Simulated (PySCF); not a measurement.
## NMR parameters of Mo(C5H4Me)2Br2

Mo(C5H4Me)2Br2, C12H14Br2Mo, point group C1.

Bonds: Mo1-C2, Mo1-C4, Mo1-C5, Mo1-C6, Mo1-C7, Mo1-C15, Mo1-C17, Mo1-C18, Mo1-C19, Mo1-C20, Mo1-Br28, Mo1-Br29, C2-C3, C2-C4, C2-C7, C4-C5, C5-C6, C6-C7, C15-C16, C15-C17, C15-C20, C17-C18, C18-C19, C19-C20. C3 carries H8, H9, H10; C4 carries H11; C5 carries H12; C6 carries H13; C7 carries H14; C16 carries H21, H22, H23; C17 carries H24; C18 carries H25; C19 carries H26; C20 carries H27.

GIAO calculations in PySCF 2.14 on the PBE0-D3(BJ)/def2-SVP structure: isolated species, scalar relativity only through the core potential, equivalent atoms averaged; basis pcSseg-1 (def2-TZVP on Mo).

Q: Give the isotropic shieldings (ppm) with B3LYP, PBE0.

A: 
| atoms | environment | B3LYP | PBE0 |
| --- | --- | --- | --- |
| Br28/Br29 | bromine bonded to Mo | 3221 | 3305 |
| C2/C15 | carbon bonded to 3 C, Mo | 54.6 | 61.2 |
| C4/C7/C17/C20 | carbon bonded to 2 C, Mo, H | 68.9 | 75.2 |
| C5/C6/C18/C19 | carbon bonded to 2 C, Mo, H | 88.3 | 94.7 |
| C3/C16 | carbon bonded to C, 3 H | 160.6 | 166.0 |
| H11/H14/H24/H27 | hydrogen on a carbon bonded to 2 C, Mo | 26.25 | 26.05 |
| H12/H13/H25/H26 | hydrogen on a carbon bonded to 2 C, Mo | 27.41 | 27.24 |
| H8/H9/H10/H21/H22/H23 | hydrogen on a carbon bonded to C | 29.12 | 29.00 |
| HOMO–LUMO gap (eV) | – | 3.40 | 3.78 |

Q: And the chemical shifts, against references computed in the same way?

A: 
```json
{"atoms": "Br28/Br29", "nucleus, reference": "⁷⁹Br, HBr", "B3LYP": "-676", "PBE0": "-721"}
{"atoms": "C2/C15", "nucleus, reference": "¹³C, TMS", "B3LYP": "124.7", "PBE0": "123.2"}
{"atoms": "C4/C7/C17/C20", "nucleus, reference": "¹³C, TMS", "B3LYP": "110.3", "PBE0": "109.2"}
{"atoms": "C5/C6/C18/C19", "nucleus, reference": "¹³C, TMS", "B3LYP": "90.9", "PBE0": "89.7"}
{"atoms": "C3/C16", "nucleus, reference": "¹³C, TMS", "B3LYP": "18.6", "PBE0": "18.4"}
{"atoms": "H11/H14/H24/H27", "nucleus, reference": "¹H, TMS", "B3LYP": "5.14", "PBE0": "5.22"}
{"atoms": "H12/H13/H25/H26", "nucleus, reference": "¹H, TMS", "B3LYP": "3.98", "PBE0": "4.02"}
{"atoms": "H8/H9/H10/H21/H22/H23", "nucleus, reference": "¹H, TMS", "B3LYP": "2.26", "PBE0": "2.26"}
```

Q: Which part of the shielding of Br28/Br29 depends on the functional?

A: Diamagnetic: B3LYP 3128, PBE0 3126 ppm; paramagnetic: B3LYP 93, PBE0 179 ppm. The diamagnetic part, set mainly by inner electrons, hardly moves; the paramagnetic part goes with low-lying magnetically allowed excitations and carries the spread.

Mo is described by an effective core potential, so it has no shielding of its own here; spin–orbit effects on the atoms bonded to it, which can be large, are absent, and the values of these neighbours are rough. Relativistic effects, spin–orbit coupling among them, are left out; they matter for Br and for the light atoms bonded to it. The averaged C atoms aren't alike in the static structure (σ from 45 to 98 ppm); the average presumes fast exchange among these sites.

Wall times with 29 atoms in the input: B3LYP/pcSseg-1 Mo:def2-TZVP NMR shielding, 2.2 min; PBE0/pcSseg-1 Mo:def2-TZVP NMR shielding, 2.4 min. They ran on 2 threads of AMD EPYC 9R45. Each time covers all that its run computed. The hosts were shared with other jobs, which can slow a run.
